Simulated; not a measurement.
Reactions of `O[SiH](O)S[SiH](O)O`.

Program: an electronic-structure code. Geometries: PBE0-D4/def2-TZVP. ΔE: electronic, gas phase. CCSD(T)/CBS is the MP2 limit (def2-TZVPP, def2-QZVPP) plus CCSD(T) − MP2 in def2-TZVPP, frozen cores. This one scheme is used for every species. For Ge outer-core shells are correlated without core-valence functions, which leaves a few kJ/mol of doubt a bond. Scalar relativity is left out up to krypton. One conformer a species, not always the lowest.

```json
{"reaction": "`O[SiH](O)S[SiH](O)O` + `[OH][GeH2][OH]` → `[OH][GeH2][O][SiH](O)O` + `O[SiH](O)S`", "CCSD(T)/CBS(def2) (kJ/mol)": "-63"}
{"reaction": "`O[SiH](O)S[SiH](O)O` + `O[SiH](F)F` → `O[SiH](O)O[SiH](F)F` + `O[SiH](O)S`", "CCSD(T)/CBS(def2) (kJ/mol)": "-53"}
{"reaction": "`O[SiH](O)S[SiH](O)O` + `N[SiH](O)Cl` → `O[SiH](O)N[SiH](O)Cl` + `O[SiH](O)S`", "CCSD(T)/CBS(def2) (kJ/mol)": "?"}
{"reaction": "`O[SiH](O)S[SiH](O)O` → `O[SiH2]S[Si](O)(O)O`", "CCSD(T)/CBS(def2) (kJ/mol)": "-2"}
{"reaction": "`O[SiH](O)S[SiH](O)O` + H₂ → `O[SiH2]S[SiH](O)O` + H₂O", "CCSD(T)/CBS(def2) (kJ/mol)": "93"}
{"reaction": "`O[SiH](O)S[SiH](O)O` + `O[SiH](F)C[SiH3]` → `O[SiH](O)C[SiH](O)F` + `O[SiH](O)S[SiH3]`", "CCSD(T)/CBS(def2) (kJ/mol)": "-14"}
{"reaction": "`O[SiH](O)S[SiH](O)O` + `C=[CH][GeH3]` → `O[SiH](O)/C=[CH]\\[GeH3]` + `O[SiH](O)S`", "CCSD(T)/CBS(def2) (kJ/mol)": "?"}
{"reaction": "`O[SiH](O)S[SiH](O)O` + `CNC` → `CN(C)[SiH](O)O` + `O[SiH](O)S`", "CCSD(T)/CBS(def2) (kJ/mol)": "12"}
```

(1) Fill in the missing values. (An estimate is asked.)

Largest T1 diagnostic: 0.012, for `O[SiH](O)S[SiH](O)O`.

Answers

(1) The calculation gave: `O[SiH](O)S[SiH](O)O` + `N[SiH](O)Cl` → `O[SiH](O)N[SiH](O)Cl` + `O[SiH](O)S`: -2.2 kJ/mol; `O[SiH](O)S[SiH](O)O` + `C=[CH][GeH3]` → `O[SiH](O)/C=[CH]\[GeH3]` + `O[SiH](O)S`: +83.6 kJ/mol.

Wall times of runs on species here (2 to 11 atoms): CCSD(T)/def2-QZVPP single point (3 runs), 0.15 s to 4 min each on 2 threads, plus one NVIDIA H100 GPU for one of the runs; PBE0-D4/def2-TZVP vibrational analysis (10 runs), 0.15 s to 2.9 min each on 2 to 4 threads, plus one NVIDIA H100 GPU for one of the runs. The processor was Arm Neoverse V1 (where recorded). Some hosts and some GPUs were shared, so the times are rough. The program was a development build.
